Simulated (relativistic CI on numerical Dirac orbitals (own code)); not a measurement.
## What each ingredient does to the levels of Pa XXVII

Base calculation: Dirac-Coulomb-Breit CI, KLI orbitals optimised for each configuration, model QED, unscaled Slater integrals.

Configuration list (outside the closed core [Kr] 4d10): 4f¹⁴5s²5p³, 4f¹⁴5s5p⁴, 4f¹⁴5s²5p²5d, 4f¹⁴5s5p³5d, 4f¹⁴5s²5p²5f, 4f¹³5s²5p⁴, 4f¹⁴5s5p³5f, 4f¹⁴5s²5p²5g, 4f¹⁴5p⁴5d, 4f¹⁴5s²5p²6s, 4f¹⁴5s5p²5d², 4f¹⁴5s5p³5g, 4f¹⁴5s²5p5d5f, 4f¹⁴5s²5p²6p, 4f¹³5s²5p³5d, 4f¹⁴5p⁴6s, 4f¹⁴5s5p³6s, 4f¹⁴5s5p²5d6s, 4f¹⁴5s²5p²6d, 4f¹⁴5s²5p5f6s, 4f¹⁴5p⁵, 4f¹³5p⁶, 4f¹⁴5s²5p5d², 4f¹⁴5s²5d³, 4f¹⁴5s5p5d³, 4f¹⁴5s²5d²5f, 4f¹⁴5s5p5d²5f, 4f¹⁴5p³5d², 4f¹⁴5p²5d³, 4f¹⁴5p²5d²5f, 4f¹³5p⁴5d², 4f¹⁴5s²5p5f², 4f¹⁴5s²5d5f², 4f¹⁴5s5p5d5f², 4f¹⁴5s²5f³, 4f¹⁴5s5p5f³, 4f¹⁴5s²5p5d6s, 4f¹⁴5s²5d²6s, 4f¹⁴5s5p5d²6s, 4f¹⁴5s²5d5f6s, 4f¹⁴5s5p5d5f6s, 4f¹⁴5p⁴5f, 4f¹³5p⁵5f, 4f¹⁴5s5p²5d5f, 4f¹⁴5p²5d5f², 4f¹⁴5s²5p6s², 4f¹⁴5s²5d6s², 4f¹⁴5s5p5d6s², 4f¹⁴5s²5f6s², 4f¹⁴5s5p5f6s². Double excitations out of closed p, d and f shells are left out; levels of such configurations are missing from the list, as are those of other unlisted configurations, and high levels can miss mixing partners. These lack a partner that the ground configuration has and come out too high: 4f¹³5s²5p³5d, 4f¹⁴5s²5p²5g, 4f¹⁴5s5p³5g, 4f¹⁴5s²5p²6p, 4f¹⁴5s²5p²6d.

The lowest level and the first level of each name with at least 55 % of one term (blank where a level has no safe partner in the second run):

```tsv
Level	Base (cm⁻¹)	Shift (cm⁻¹)
4f¹⁴5s²5p³ ²P°3/2	0	0
4f¹⁴5s²5p³ ²D°5/2	501836	+956
4f¹⁴5s²5p³ ²P°1/2	536418	-2333
4f¹⁴5s5p⁴ ⁴P5/2	1007794	+4364
4f¹⁴5s5p⁴ ²S1/2	1071766	+870
4f¹⁴5s²5p²5d ⁴D1/2	1282549	+6034
4f¹⁴5s²5p²5d ²G9/2	1398603	+3534
4f¹⁴5s5p⁴ ²D5/2	1558609	+171
4f¹⁴5s²5p²5d ⁴F9/2	1889542	+5728
4f¹³5s²5p⁴ ⁴G°11/2	1901123	-1080
4f¹³5s²5p⁴ ²D°3/2	1904844	-1186
4f¹³5s²5p⁴ ⁴D°1/2	1989591	-1563
```

At this charge energies of transitions that change n are usually good to better than 1 %, and those within a shell (Δn = 0) to a few per cent.

Q: One thing was changed in a second run, which moved the levels as shown. Which?
A. valence Slater integrals scaled by 0.9
B. Breit term removed
C. configuration mixing switched off
D. QED terms removed

A: A. Valence Slater integrals scaled by 0.9. Scaling acts on the splittings between terms and on the mixing, and leaves the fine structure of pure LS terms nearly alone; in jj coupling it moves the levels of one term differently.

LS names give the leading component of a level, which can be under half, so a name can repeat, a term be missing and a line seem to break the LS rules.

Run times: two timed runs behind this took 14 s of wall time each, on one thread of Arm Neoverse V2. The hosts were shared, so the times are rough.
